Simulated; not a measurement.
Polarisabilities and homonuclear dispersion coefficients (atomic units). Level of theory: scalar-relativistic Kohn-Sham, PBE, spin-polarised, spherical densities, finite nucleus; open shells are filled with parallel spins first (spin-orbit coupling, left out, can overturn this in heavy ions); Fermi nuclear charge, rms radius of each element as measured or else 0.836 A^(1/3) + 0.57 fm (a radial shooting solver on a logarithmic mesh with Libxc functionals). Response by self-consistent Sternheimer equations with the Hartree and adiabatic LDA kernel, the relativistic mass of each level held fixed and spin-orbit coupling left out. For heavy and open-shell atoms this level of theory can miss by tens of per cent. "Uncoupled" leaves out the induced potential. Quadrupole and octupole values are given only where no p, d or f shell is open.

species	configuration	alpha1 (bohr^3)	alpha1, uncoupled	alpha2 (bohr^5)	alpha3 (bohr^7)	C6	C8	recommended alpha1
Ra+	[Rn] 7s1	100.8	134.2	2907	34500	1137	115200	-
Au	[Xe] 4f14 5d10 6s1	35.67	65.59	362.5	5062	329.7	13420	36 +/- 3
Ca+	[Ar] 4s1	71.27	88.46	1719	10160	497.6	35250	-
Ag	[Kr] 4d10 5s1	48.43	75.95	464.6	9290	384.0	19530	55 +/- 8
Fr	[Rn] 7s1	327.1	386.2	11450	412800	5434	971000	317.8 +/- 2.4
Ho2+	[Xe] 4f11	8.987	22.71	-	-	43.97	-	-
Fr3+	[Hg] 6p4	10.91	18.03	-	-	82.52	-	-

Recommended values: Schwerdtfeger and Nagle, table of static dipole polarisabilities (2023 update), measured or computed.

Timing: 7 timed runs behind this needed 0.5 to 1.8 s of wall time each (median 1.6 s), on one thread (processor not recorded).
